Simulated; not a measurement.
All-electron atom: Fr16+ in [Xe] 4f14 5d3 (the NIST ground configuration).

Calculated with a radial shooting solver on a logarithmic mesh with Libxc functionals: Dirac Kohn-Sham, LB94 model potential, spin-unpolarised, spherical densities, finite nucleus; open shells fill j = l - 1/2 first; Fermi nuclear charge, rms radius 5.6951 fm.

Energy parts (hartree):
| part | energy |
|---|---|
| kinetic | 28938.8241 |
| electron-nucleus | -61109.6115 |
| Hartree | 8357.3080 |
(The LB94 potential has no energy functional, so no total or exchange-correlation energy is given.)

Orbitals (lengths in bohr, moments of r in powers of bohr; r(max) is where P^2 peaks):
orbital,occ.,eigenvalue (hartree),r(max),<1/r>,<r>
1s1/2,2,-3739.160,0.008948,111.4,0.01479
2s1/2,2,-694.1026,0.05271,27.86,0.06138
2p1/2,2,-669.4986,0.03807,27.87,0.04999
2p3/2,4,-561.7994,0.04641,21.40,0.05955
3s1/2,2,-180.4628,0.1485,10.18,0.1596
3p1/2,2,-169.0779,0.1378,10.11,0.1502
3p3/2,4,-144.6460,0.1544,8.415,0.1675
3d3/2,4,-125.9385,0.1192,8.323,0.1449
3d5/2,6,-120.8347,0.1238,7.961,0.1501
4s1/2,2,-52.54985,0.3319,4.345,0.3496
4p1/2,2,-47.48658,0.3282,4.247,0.3487
4p3/2,4,-41.31513,0.3614,3.657,0.3840
4d3/2,4,-33.04297,0.3504,3.481,0.3831
4d5/2,6,-31.88621,0.3602,3.354,0.3939
4f5/2,6,-21.07123,0.3102,3.079,0.3884
4f7/2,8,-20.78141,0.3146,3.032,0.3938
5s1/2,2,-19.42423,0.6917,1.962,0.7232
5p1/2,2,-17.47246,0.7131,1.867,0.7508
5p3/2,4,-15.93998,0.7796,1.662,0.8172
5d3/2,3,-12.94524,0.8399,1.492,0.8914
5d5/2,0,-12.68948,0.8599,1.452,0.9108

The highest occupied level is 5d3/2 at -352.26 eV. For comparison, the ionisation energy in NIST's Atomic Spectra Database is 349 eV (theoretical). In exact Kohn-Sham theory the highest level is minus the ionisation energy, but local and semilocal functionals leave it too shallow, through self-interaction and a potential that decays too fast; potentials with the right tail come closer.

Beside tabulated values, note that spin-unpolarised runs miss the spin-polarisation part of the exchange energy of open shells.

Run time: the calculation behind this took 0.24 s of wall time on one thread (processor not recorded).
